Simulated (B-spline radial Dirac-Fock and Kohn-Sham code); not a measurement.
## What relativity does to the binding energies of Lr²⁺

System: Lr²⁺, [Rn] 5f14 7s1.

Both columns are ΔSCF binding energies of the configuration average from a radial B-spline solver: non-relativistic Hartree-Fock with a point nucleus, and Dirac-Fock with a finite nucleus and the Coulomb interaction alone, averaged over the two j levels with weights 2j+1.

```
shell  Hartree-Fock (eV)  Dirac-Fock (eV)  shift (eV)  shift (%)
   1s           127702.7         154084.0   +26381.30     +20.66
   2s            22823.1          30278.7    +7455.62     +32.67
   2p            22138.0          24741.7    +2603.67     +11.76
   3s             6036.4           7993.0    +1956.58     +32.41
   3p             5694.0           6453.6     +759.66     +13.34
   3d             5060.5           5032.1      -28.41      -0.56
   4s             1656.3           2216.9     +560.62     +33.85
   4p             1490.5           1702.9     +212.42     +14.25
   4d             1182.0           1172.5       -9.49      -0.80
   4f              749.2            690.1      -59.12      -7.89
   5s              394.9            544.6     +149.78     +37.93
   5p              324.6            375.4      +50.81     +15.65
   5d              198.8            191.8       -7.01      -3.53
   5f              45.59            32.97      -12.62     -27.69
   6p              48.28            54.22       +5.94     +12.30
   7s              17.36            20.63       +3.27     +18.81
```

Relativity binds 1s, 2s, 2p, 3s, 3p, 4s, 4p, 5s, 5p, 6p, 7s more strongly, among those listed most of all 5s in relative terms, and 3d, 4d, 4f, 5d, 5f more weakly, because the contracted s and p shells screen the nucleus better.

Values without a named source are computed, but for edge energies of neutral atoms, which are taken from tables.
